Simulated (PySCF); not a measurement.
Series: adamantane-like sesquioxide and sesquichalcogenide cages. All species are isolated molecules in the gas phase. Each species was relaxed from one start; no search for lower structures was made at this level. Multiplicities of some members were assumed. In the def2 sets, heavy atoms carry core potentials.

All values below come from PBE-D3(BJ)/def2-SVP // B3LYP-D3(BJ)/def2-SVP in PySCF. All candidates: neutral, multiplicity 1. 

The dipole moment is 0.00 D and the HOMO is -6.54 eV. The HOMO–LUMO gap is 1.38 eV.

Question: Which member has these values?
(A) Al4O6
(B) Ga4O6
(C) Y4O6
(D) Sc4O6

Answer: B, Ga4O6. The others give Sc4O6: 0.00 D, -4.97 eV, 3.07 eV; Y4O6: 0.00 D, -4.64 eV, 2.83 eV; Al4O6: 0.00 D, -6.27 eV, 2.47 eV
